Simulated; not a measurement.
The darmstadtium ion Ds15+, 95 electrons, occupied as [Hg] 5f(5/2: 6, 7/2: 7) 6p(1/2: 2, 3/2: 0) (not the ground configuration). Method: Dirac Kohn-Sham, relativistic LDA (MacDonald-Vosko exchange, VWN5 correlation), spin-unpolarised, spherical densities, finite nucleus; Fermi nuclear charge, rms radius 6.05 fm (estimated from 0.836 A^(1/3) + 0.57 fm); computed with a radial shooting solver on a logarithmic mesh with Libxc functionals.

Unscreened Slater integrals over Kohn-Sham orbitals (cm^-1). Large and small components are both included. Empty in this configuration: 6p3/2.

integral,value
"F0(5f7/2,5f7/2)",274820
"F2(5f7/2,5f7/2)",141640
"F4(5f7/2,5f7/2)",95114
"F6(5f7/2,5f7/2)",70965
"F0(5f7/2,5f5/2)",277410
"F2(5f7/2,5f5/2)",142810
"F4(5f7/2,5f5/2)",95867
"G2(5f7/2,5f5/2)",142370
"G4(5f7/2,5f5/2)",95622
"G6(5f7/2,5f5/2)",71347
"F0(5f7/2,6p1/2)",226100
"G4(5f7/2,6p1/2)",48743
"F0(5f7/2,6s1/2)",233710
"G3(5f7/2,6s1/2)",61633
"F0(5f7/2,6p3/2)",203270
"F2(5f7/2,6p3/2)",84266
"G2(5f7/2,6p3/2)",36423
"G4(5f7/2,6p3/2)",30596
"F0(5f5/2,5f5/2)",280100
"F2(5f5/2,5f5/2)",144120
"F4(5f5/2,5f5/2)",96760
"F0(5f5/2,6p1/2)",227300
"G2(5f5/2,6p1/2)",60126
"F0(5f5/2,6s1/2)",235050
"G3(5f5/2,6s1/2)",59468
"F0(5f5/2,6p3/2)",204130
"F2(5f5/2,6p3/2)",83222
"G2(5f5/2,6p3/2)",34568
"G4(5f5/2,6p3/2)",29306
"F0(6p1/2,6p1/2)",202180
"F0(6p1/2,6s1/2)",206870
"G1(6p1/2,6s1/2)",144780
"F0(6p1/2,6p3/2)",186690
"G2(6p1/2,6p3/2)",89774
"F0(6s1/2,6s1/2)",212040
"F0(6s1/2,6p3/2)",189990
"G1(6s1/2,6p3/2)",106760
"F0(6p3/2,6p3/2)",175540
"F2(6p3/2,6p3/2)",97169

Time and hardware: the calculation behind this took 0.14 s of wall time on one thread (processor not recorded).
